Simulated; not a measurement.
`BN=CC` + HCl → `B/N=C\Cl` + CH₄  (substitution at a C–C bond)

Program: an electronic-structure code. Geometries: PBE0-D4/def2-TZVP. ΔE: electronic, gas phase. CCSD(T)/CBS is the MP2 limit (def2-TZVPP, def2-QZVPP) plus CCSD(T) − MP2 in def2-TZVPP, frozen cores. This one scheme is used for every species.

```
   species  HF/def2-TZVPP energy (Eh)
   `BN=CC`                 -158.42400
       HCl                 -460.09908
`B/N=C\Cl`                 -578.30193
       CH₄                  -40.21433
```

(1) Work out ΔE.

Largest T1 diagnostic among the species: 0.015.

Answers

(1) ΔE = (-578.30193) + (-40.21433) − (-158.42400) − (-460.09908) = 0.00682 Eh = +17.9 kJ/mol. CCSD(T)/CBS gives +16.2 kJ/mol.

From r2SCAN to r2SCAN0 (25 % exact exchange), in def2-TZVPP and without D4, ΔE moves by +5.4 kJ/mol. At CCSD(T), def2-SVP lies +5.2 kJ/mol from the extrapolated value and def2-TZVPP +0.4 kJ/mol.

Wall-clock times of runs on species here: PBE0-D4/def2-TZVP vibrational analysis (4 runs), 1.5 s to 1.7 min each. They ran on 2 threads of Arm Neoverse V2 or Intel Xeon Platinum 8559C (where recorded). Some shared hosts; development build.
